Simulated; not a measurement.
Cn, configuration [Rn] 5f14 6d10 7s2 (a chosen configuration; the ground configuration is not known).

Method: scalar-relativistic Kohn-Sham, MS2 meta-GGA, spin-polarised, spherical densities, finite nucleus; meta-GGA in the generalised Kohn-Sham scheme; Fermi nuclear charge, rms radius 6.07 fm (estimated from 0.836 A^(1/3) + 0.57 fm); computed with a radial shooting solver on a logarithmic mesh with Libxc functionals.

Energy parts (eV):
| part | energy |
|---|---|
| total | -1276452.20 |
| kinetic | 1689267.63 |
| electron-nucleus | -3402175.83 |
| Hartree | 454945.85 |
| exchange-correlation | -18489.85 |

Orbitals (lengths in bohr, moments of r in powers of bohr; <r^-3> diverges for s and p1/2; r(max) is where P^2 peaks):
| orbital | occ. | eigenvalue (eV) | r(max) | <r^-3> |
|---|---|---|---|---|
| 1s | 2 | -192243.3 | 0.005265 | - |
| 2s | 2 | -39147.34 | 0.03428 | - |
| 2p | 6 | -29403.16 | 0.03184 | 116100 |
| 3s | 2 | -10489.61 | 0.09928 | - |
| 3p | 6 | -7888.514 | 0.1079 | 30560 |
| 3d | 10 | -6307.798 | 0.08953 | 2679 |
| 4s | 2 | -2993.263 | 0.2203 | - |
| 4p | 6 | -2151.571 | 0.2465 | 8870 |
| 4d | 10 | -1548.893 | 0.2494 | 733.9 |
| 4f | 14 | -990.3141 | 0.2104 | 172.1 |
| 5s | 2 | -770.2049 | 0.4392 | - |
| 5p | 6 | -491.7260 | 0.5034 | 2513 |
| 5d | 10 | -272.6884 | 0.5534 | 184.2 |
| 5f | 14 | -72.5866 | 0.6124 | 31.36 |
| 6s | 2 | -135.2153 | 0.8726 | - |
| 6p | 6 | -61.1567 | 1.061 | 492.0 |
| 6d | 10 | -8.1284 | 1.391 | 19.21 |
| 7s | 2 | -9.2393 | 2.076 | - |

The highest occupied level is 6d at -8.128 eV. Summed over all electrons, <r^2> = 78.03 bohr^2, which gives a Langevin (diamagnetic) susceptibility term of -61.8 x 10^-6 cm^3/mol.

Run time: the calculation behind this took 0.32 s of wall time on one thread (processor not recorded).
